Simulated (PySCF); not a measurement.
C₇H₁₁FO₂.
InChI=1S/C7H11FO2/c1-9-5-2-4(8)3-6-7(5)10-6/h4-7H,2-3H2,1H3/t4-,5+,6-,7+/m0/s1

The closed-shell ground state was solved at several levels (PySCF, density fitting, gas phase, non-relativistic). One conformer (not necessarily the lowest) at the PBE0-D3(BJ)/def2-SVP geometry, without solvent, vibrations or thermal averaging.

```csv
level,basis functions,HOMO (eV),LUMO (eV),gap (eV),dipole (D)
PBE0/def2-SVPD,297,-7.60,0.48,8.08,3.43
PBE0/pcSseg-1,225,-7.49,1.10,8.59,3.50
```

(1) What might CAM-B3LYP/pcSseg-1 (225 basis functions) give for the same quantities?

(2) Over all these levels, which gives the widest orbital gap and which the narrowest?

(3) How far do the dipole and the HOMO energy spread over the levels?

Results:

(1) HOMO -8.93 eV, LUMO 1.93 eV, gap 10.86 eV, dipole 3.61 D.

(2) CAM-B3LYP/pcSseg-1 (range-separated hybrid) has the widest, 10.86 eV, and PBE0/def2-SVPD (global hybrid, 25 % exact exchange) the narrowest, 8.08 eV. Functional and basis both differ between the two, so the spread mixes both effects.

(3) The dipole runs from 3.43 to 3.61 D (mean 3.51 D) and the HOMO from -8.93 to -7.49 eV.

Wall times with 21 atoms in the input: PBE0/pcSseg-1 NMR shielding, 64 s; CAM-B3LYP/pcSseg-1 NMR shielding, 86 s; TDDFT PBE0/def2-SVPD, 9.7 min. They ran on one thread (processor not recorded). This isn't a like-for-like benchmark.
